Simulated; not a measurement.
Two members of one family (Series GaX3), computed with an electronic-structure code in the gas phase. The two geometries come from different levels. Binding counts from free atoms in the multiplicity of their measured ground term, without zero-point energy. The structures are stationary points that may keep the symmetry of their start.

First: GaMe3 (singlet, charge 0, r2SCAN-D4/def2-SVP geometry).

```csv
atom,x (Å),y (Å),z (Å)
Ga1,-0.008,0.003,-0.001
C2,0.605,1.869,0.172
H3,0.890,2.329,-0.787
H4,1.476,1.917,0.848
H5,-0.180,2.490,0.636
C6,-0.638,-0.981,1.589
H7,0.015,-1.852,1.774
H8,-1.649,-1.386,1.415
H9,-0.661,-0.369,2.503
C10,0.024,-0.885,-1.762
H11,-0.372,-1.912,-1.744
H12,1.057,-0.921,-2.148
H13,-0.559,-0.302,-2.496
```

```tsv
level	HOMO (eV)	LUMO (eV)	gap (eV)	binding per atom (eV)
PBE-D4/def2-SVP	-6.12	-1.23	4.89	3.73
PBE-D4/def2-TZVP	-6.22	-1.32	4.91	3.71
r2SCAN-D4/def2-TZVP	-6.47	-1.03	5.44	3.69
PBE0-D4/def2-SVP	-7.40	-0.43	6.97	3.71
PBE0-D4/def2-TZVP	-7.44	-0.49	6.95	3.69
```

Second: Ga(OMe)3 (singlet, charge 0, PBE-D4/def2-SVP geometry).

```xyz
16

Ga   -0.001    0.000    0.000
O     1.027    1.010    1.064
C     0.560    1.511    2.306
H    -0.489    1.223    2.542
H     0.614    2.624    2.311
H     1.208    1.142    3.133
O     0.645   -0.607   -1.556
C     1.963   -0.309   -1.989
H     2.544    0.313   -1.272
H     1.931    0.237   -2.960
H     2.530   -1.252   -2.155
O    -1.676   -0.401    0.490
C    -2.523   -1.203   -0.316
H    -3.460   -0.649   -0.549
H    -2.810   -2.129    0.233
H    -2.065   -1.512   -1.282
```

Estimate the same table for the second.


```
              level  HOMO (eV)  LUMO (eV)  gap (eV)  binding per atom (eV)
    PBE-D4/def2-SVP      -6.04      -1.67      4.37                   4.00
   PBE-D4/def2-TZVP      -6.25      -1.84      4.41                   3.96
r2SCAN-D4/def2-TZVP      -6.58      -1.55      5.03                   3.89
   PBE0-D4/def2-SVP      -7.66      -0.69      6.98                   3.90
  PBE0-D4/def2-TZVP      -7.81      -0.84      6.97                   3.87
```

Wall times: PBE-D4/def2-SVP single point (2 runs, 13 to 16 atoms), 0.9 to 1.9 s each; PBE0-D4/def2-SVP single point (2 runs, 13 to 16 atoms), 1.1 to 3 s each; PBE-D4/def2-TZVP single point (2 runs, 13 to 16 atoms), 1.6 to 4.1 s each; r2SCAN-D4/def2-TZVP single point (2 runs, 13 to 16 atoms), 3.9 to 7.5 s each; r2SCAN-D4/def2-SVP relaxation (13 atoms), 6 s; PBE-D4/def2-SVP relaxation (16 atoms), 8 s; PBE0-D4/def2-TZVP single point (6 runs, 13 to 16 atoms), 2.4 to 42 s each. They ran on 4 threads of Arm Neoverse V2. The times give a sense of scale, and aren't a controlled comparison. The hosts were shared, so the times are rough. The program was a development build.
